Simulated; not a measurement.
Rf, configuration [Rn] 5f14 6d2 7s2 (the NIST ground configuration). Calculated with a radial shooting solver on a logarithmic mesh with Libxc functionals: Dirac Kohn-Sham, LDA (Slater exchange, Perdew-Wang correlation), spin-unpolarised, spherical densities, finite nucleus; open shells are shared between the two j in proportion to 2j + 1; Fermi nuclear charge, rms radius 5.95 fm (estimated from 0.836 A^(1/3) + 0.57 fm).

Radial electron density D(r) = 4 pi r^2 rho(r):

```
   r/bohr * D(r) (the largest magnitude, 207, reaches the edge; | marks zero)
  0.00107 |            *
 0.001473 |                  *
 0.002029 |                        *
 0.002772 |                               *
 0.003817 |                                       *
 0.005257 |                                            *
 0.007182 |                                              *
  0.00989 |                                           *
  0.01362 |                                       *
  0.01861 |                                         *
  0.02562 |                                                 *
  0.03529 |                                                      *
  0.04821 |                                                *
  0.06639 |                                             *
  0.09143 |                                                     *
   0.1249 |                                               *
    0.172 |                                    *
   0.2369 |                                         *
   0.3236 |                            *
   0.4457 |               *
   0.6137 |              *
   0.8452 |         *
    1.155 |    *
     1.59 | *
     2.19 |*
    2.992 *
     4.12 *
    5.673 *
    7.751 *
    10.67 *
```

D(r) has 5 maxima, at r = 0.00679, 0.0350, 0.0990, 0.239, 0.540 bohr, and minima at 0.0151, 0.0613, 0.173, 0.491 bohr, inside which lie 2.16, 10.69, 30.41, 64.09 electrons.

Run time: the run behind this needed 0.19 s on one thread (processor not recorded).
